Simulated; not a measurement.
Total energies of `SB1N=CO1`.

```
atom   x (Å)   y (Å)   z (Å)
  S1   1.793  -1.265  -0.071
  B2   0.328  -0.272  -0.114
  N3  -0.416   0.606   0.833
  C4  -1.138   0.704  -0.214
  O5  -0.568  -0.075  -1.217
  H6   2.055  -0.955   1.210
  H7  -2.054   1.257  -0.426
```

The species carries charge 0 and has multiplicity 1. The geometry is a stationary point of PBE0-D4/def2-TZVP. It is one conformer, not always the lowest. Basis def2-TZVPP.

RPA on PBE orbitals: Hartree–Fock energy of these orbitals -590.62091 Eh, correlation -1.33285 Eh (frozen core).

```tsv
functional	energy without D4 (Eh)	D4 term (kJ/mol)
LDA (SPW92)	-589.47747	–
PBE	-592.04909	-14.9
revPBE	-592.31849	-48.6
BLYP	-592.39591	-33.7
r2SCAN	-592.31419	-3.5
B97M-V	-592.32749	–
PBE0	-592.08403	-12.5
B3LYP	-592.46259	-24.3
r2SCANh	-592.30054	-3.7
r2SCAN0	-592.28131	-4.1
HSE06 (plane-wave form)	-592.06727	-11.6
BHLYP	-592.33566	-17.9
CAM-B3LYP	-592.36871	-12.6
LC-ωPBE	-592.19447	–
ωB97X-V	-592.32422	–
ωB97M-V	-592.36835	–
B2PLYP	-592.17282	–
PBE-QIDH	-591.96620	–
```

B3LYP takes the VWN-RPA correlation (the form of Gaussian; ORCA's B3LYP/G). HSE06 is the plane-wave form, built on full-range PBE exchange. The double hybrids freeze the cores in their second-order part.

LC-ωPBE has ω = 0.4 bohr⁻¹.

Wall-clock times of runs on this molecule (7 atoms): LC-wPBE/def2-TZVPP single point, 2.7 s; PBE0-D4/def2-TZVPP single point, 3.1 s; wB97X-V/def2-TZVPP single point, 8 s; wB97M-V/def2-TZVPP single point, 11 s; PBE0-D4/def2-TZVP relaxation, 35 s; PBE0-D4/def2-TZVP vibrational analysis, 1.8 min. They ran on 2 threads of Arm Neoverse V1. The hosts were shared with other jobs. The program was a development build.
